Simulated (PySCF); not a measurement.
# Two-component Hartree-Fock for Md⁶⁴⁺ (mendelevium, charge +64)

Start: [Kr] 4d1; 4d5/2 filled at m_j = +5/2. Calculated with PySCF 2.14 in an even-tempered Gaussian basis (15 s from 12 bohr⁻², ratio 2.8; 14 p from 16 bohr⁻², ratio 2.8; 9 d from 16 bohr⁻², ratio 2.8; 3 f from 56 bohr⁻², ratio 3): generalised Hartree-Fock with the X2C-1e Hamiltonian and a Gaussian nucleus; one run each with spin-orbit coupling (SO) screened by Boettger's factors, then bare. This is a chosen level, not necessarily the ground level.

| spinor shell | electrons | ε, screened SO (eV) | ε, bare SO (eV) | weight of nominal j (bare SO) | rms radius, bare SO (bohr) |
| --- | --- | --- | --- | --- | --- |
| 1s1/2 | 2 | -150349.2 | -150341.7 | 1.000 | 0.0131 |
| 2s1/2 | 2 | -32512.2 | -32509.8 | 1.000 | 0.0533 |
| 2p1/2 | 2 | -31572.7 | -31707.7 | 1.000 | 0.0440 |
| 2p3/2 | 4 | -25414.0 | -25385.4 | 1.000 | 0.0551 |
| 3s1/2 | 2 | -11289.1 | -11288.3 | 1.000 | 0.135 |
| 3p1/2 | 2 | -10873.0 | -10905.0 | 1.000 | 0.127 |
| 3p3/2 | 4 | -9351.8 | -9344.4 | 1.000 | 0.148 |
| 3d3/2 | 4 | -8737.3 | -8757.8 | 1.000 | 0.127 |
| 4s1/2 | 2 | -5312.8 | -5312.6 | 1.000 | 0.283 |
| 4p1/2 | 2 | -5129.9 | -5140.5 | 1.000 | 0.274 |
| 4p3/2 | 4 | -4627.9 | -4625.4 | 1.000 | 0.301 |
| 4d5/2 | 1 | -4269.9 | -4265.7 | 1.000 | 0.296 |

Where does 3d5/2 lie, and what is the 3d spin-orbit splitting (bare SO)?

At -8433.1 eV, 324.63 eV above 3d3/2.

```tsv
quantity	screened SO	bare SO
E (hartree)	-32274.50607	-32282.84689
M_J	5/2	5/2
⟨J²⟩	8.750	8.750
⟨L²⟩	6.334	6.352
⟨S²⟩	1.084	1.102
```

Each row is a mean over spinors that exchange with the open shell spreads, by up to 21.663 eV (4p3/2).

Breit and QED terms are absent; they matter most for the inner s and p1/2 levels.

Densities and radii are taken from the X2C orbitals without a picture-change correction, which distorts them close to the nucleus.
